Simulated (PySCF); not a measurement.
Gas-phase reaction: CH₃SiH₂ + C₂H₅ + 6 O ⇌ Si(OH)₃OCH₃ + 2 HCHO (formaldehyde)

Method: PySCF energies plus ideal-gas RRHO corrections (1 bar). S°(298 K) at PBE0/def2-TZVP differs from the NASA 1993 table for C₂H₅ (+9 J/mol/K); whether the harmonic model or the table's entry is off was not settled. † marks an energy on the PBE0/def2-TZVP geometry and frequencies; other levels use their own. CCSD(T) freezes the core. 6-31G* has spherical d functions here. Open shells (unrestricted): CH₃SiH₂ (multiplicity 2), C₂H₅ (multiplicity 2), O (multiplicity 3, electronic degeneracy 9); the rest are closed-shell singlets. Spin-orbit splitting is ignored; it lowers the true energy and changes the entropy of O. No R ln 2 is added for the mirror-image form of Si(OH)₃OCH₃. CH₃SiH₂, Si(OH)₃OCH₃: computed as isolated molecules; such fragments, hydroxides, amides, oligomers or adducts are transient or little studied in the gas. CCSD(T) isn't extrapolated to the basis-set limit. The harmonic model lacks anharmonicity and excited electronic states, which grow with temperature; levels with a mode under 35 cm⁻¹ are left out. Internal rotation in CH₃SiH₂, C₂H₅, Si(OH)₃OCH₃ is treated as a harmonic vibration of one conformer, which makes the entropy rough.

ΔH° and ΔS° at 298 K: BLYP/def2-TZVP† -3255 kJ, -679 J/K; CCSD(T)/def2-SVP† -2937 kJ, -679 J/K; HF/6-31G* -1754 kJ, -681 J/K; HF/def2-TZVP† -1898 kJ, -679 J/K.

Task: With the heat capacities included, give log10 K (1 bar) at 500, 800, 1000, 1600, 2500 K from BLYP/def2-TZVP†, CCSD(T)/def2-SVP†, HF/6-31G*, HF/def2-TZVP†.

Result: 
| T (K) | BLYP/def2-TZVP† | CCSD(T)/def2-SVP† | HF/6-31G* | HF/def2-TZVP† |
|---|---|---|---|---|
| 500 | 304.3 | 271.1 | 147.4 | 162.6 |
| 800 | 176.4 | 155.7 | 78.3 | 87.8 |
| 1000 | 133.8 | 117.2 | 55.2 | 62.9 |
| 1600 | 69.7 | 59.3 | 20.5 | 25.4 |
| 2500 | 31.2 | 24.5 | -0.4 | 2.8 |
